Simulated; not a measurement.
Ideal-gas functions of CH$_{2}$BrFO$_{2}$Si, SMILES `O=CO[SiH](F)Br` at 400 K and 1 bar, from a frequency run at PBE0-D4/def2-TZVP.

Molar mass 173.01 g/mol, point group C1 (symmetry number 1), electronic degeneracy 1, moments of inertia 201.762, 360.285, 522.802 u Å². Harmonic wavenumbers (cm⁻¹, unscaled): 65, 109, 152, 220, 256, 319, 469, 727, 782, 815, 831, 940, 1057, 1213, 1392, 1826, 2326, 3073.

Use S(trans) = R[1.5 ln M + 2.5 ln T − 1.1517]; rotational temperatures θ = 24.2544 K / I; S(rot) = R[ln(√π/σ · √(T³/θAθBθC)) + 1.5]; for each mode x = 1.438777 ν̃/T, S = R[x/(eˣ − 1) − ln(1 − e⁻ˣ)] and H = RT x/(eˣ − 1); 1 cm⁻¹ = 0.0119627 kJ/mol; R = 8.31446 J/(mol·K).

Task: By hand: the entropy, in J/(mol·K).

Result: Translation 179.2. Rotation: θ = 0.1202, 0.0673, 0.0464 K, giving 124.7. Vibration, mode by mode: 20.42, 16.15, 13.44, 10.47, 9.29, 7.61, 4.89, 2.35, 2.01, 1.83, 1.75, 1.28, 0.91, 0.57, 0.34, 0.09, 0.02, 0.00, in all 93.4. Electronic 0.0. Sum 397.3 J/(mol·K).

Task: By hand: H − E and G − E in kJ/mol, counted from the electronic energy.

Result: Zero-point energy ½ × 16572 × 0.0119627 = 99.1; thermal vibration 18.8; translation, rotation and pV give 4 RT = 13.3. H − E = 131.2 kJ/mol, and G − E = 131.2 − 400 × 397.3/1000 = -27.7 kJ/mol.

Vibration gives 24 % of the entropy, 36.6 J/(mol·K) of it from the modes under 150 cm⁻¹: soft modes count most, and the harmonic formula is weakest for them. The sum counts one conformer and one mirror image; others add a mixing term.

Wall times of runs on this molecule (8 atoms): PBE0-D4/def2-TZVP relaxation, 62 s; PBE0-D4/def2-TZVP vibrational analysis, 3.4 min. They ran on 4 threads of Arm Neoverse V1 (where recorded). Some hosts were shared with other jobs. The program was a development build.
